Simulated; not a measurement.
All-electron atom: Rf3+ in [Rn] 5f14 7s1.

All-electron calculation, scalar-relativistic Kohn-Sham, PBE, spin-polarised, spherical densities, point nucleus; open shells are filled with parallel spins first (spin-orbit coupling, left out, can overturn this in heavy ions). Program: a radial shooting solver on a logarithmic mesh with Libxc functionals.

Energy parts (hartree):
part                        energy
total                  -38523.2027
kinetic                 48609.6074
electron-nucleus      -100469.3570
Hartree                 13929.1929
exchange-correlation     -592.6460

Orbitals (lengths in bohr, moments of r in powers of bohr; <r^-3> diverges for s and p1/2):
| orbital | occ. | eigenvalue (hartree) | <r> | <1/r> | <r^-3> |
|---|---|---|---|---|---|
| 1s up | 1 | -5819.090 | 0.01119 | 158.3 | - |
| 1s down | 1 | -5819.089 | 0.01119 | 158.3 | - |
| 2s up | 1 | -1144.330 | 0.04696 | 37.30 | - |
| 2s down | 1 | -1144.329 | 0.04696 | 37.30 | - |
| 2p up | 3 | -898.0436 | 0.04577 | 28.35 | 81830 |
| 2p down | 3 | -898.0433 | 0.04577 | 28.35 | 81830 |
| 3s up | 1 | -300.5511 | 0.1218 | 13.49 | - |
| 3s down | 1 | -300.5509 | 0.1218 | 13.49 | - |
| 3p up | 3 | -234.1184 | 0.1295 | 11.04 | 20860 |
| 3p down | 3 | -234.1182 | 0.1295 | 11.04 | 20860 |
| 3d up | 5 | -188.0435 | 0.1187 | 10.07 | 2028 |
| 3d down | 5 | -188.0433 | 0.1187 | 10.07 | 2028 |
| 4s up | 1 | -82.67345 | 0.2609 | 5.905 | - |
| 4s down | 1 | -82.67306 | 0.2609 | 5.905 | - |
| 4p up | 3 | -61.14247 | 0.2876 | 4.963 | 5845 |
| 4p down | 3 | -61.14201 | 0.2876 | 4.963 | 5845 |
| 4d up | 5 | -43.57950 | 0.2969 | 4.466 | 529.7 |
| 4d down | 5 | -43.57899 | 0.2969 | 4.466 | 529.7 |
| 4f up | 7 | -26.28462 | 0.2851 | 4.123 | 123.3 |
| 4f down | 7 | -26.28418 | 0.2851 | 4.123 | 123.3 |
| 5s up | 1 | -20.38213 | 0.5242 | 2.754 | - |
| 5s down | 1 | -20.38165 | 0.5242 | 2.754 | - |
| 5p up | 3 | -13.40743 | 0.5999 | 2.302 | 1560 |
| 5p down | 3 | -13.40692 | 0.5999 | 2.302 | 1560 |
| 5d up | 5 | -7.27358 | 0.6883 | 1.942 | 120.3 |
| 5d down | 5 | -7.27268 | 0.6882 | 1.942 | 120.3 |
| 5f up | 7 | -1.68782 | 0.9345 | 1.411 | 16.42 |
| 5f down | 7 | -1.68505 | 0.9322 | 1.414 | 16.47 |
| 6s up | 1 | -3.90259 | 1.135 | 1.179 | - |
| 6s down | 1 | -3.89913 | 1.134 | 1.180 | - |
| 6p up | 3 | -2.25881 | 1.436 | 0.9005 | 247.6 |
| 6p down | 3 | -2.24950 | 1.430 | 0.9043 | 250.0 |
| 7s up | 1 | -1.04730 | 2.694 | 0.4688 | - |
| 7s down | 0 | -1.00937 | 2.669 | 0.4734 | - |

The highest occupied level is 7s up at -28.499 eV. The density falls to 0.001 e/bohr^3 at r = 3.79 bohr. Summed over all electrons, <r^2> = 51.15 bohr^2, which gives a Langevin (diamagnetic) susceptibility term of -40.5 x 10^-6 cm^3/mol. Spin moment in Bohr magnetons: 1. For comparison, the ionisation energy in NIST's Atomic Spectra Database is 31.87 eV (theoretical). In exact Kohn-Sham theory the highest level is minus the ionisation energy, but local and semilocal functionals leave it too shallow, through self-interaction and a potential that decays too fast; potentials with the right tail come closer.

Cost: the run behind this needed 0.33 s of wall time on one thread (processor not recorded).
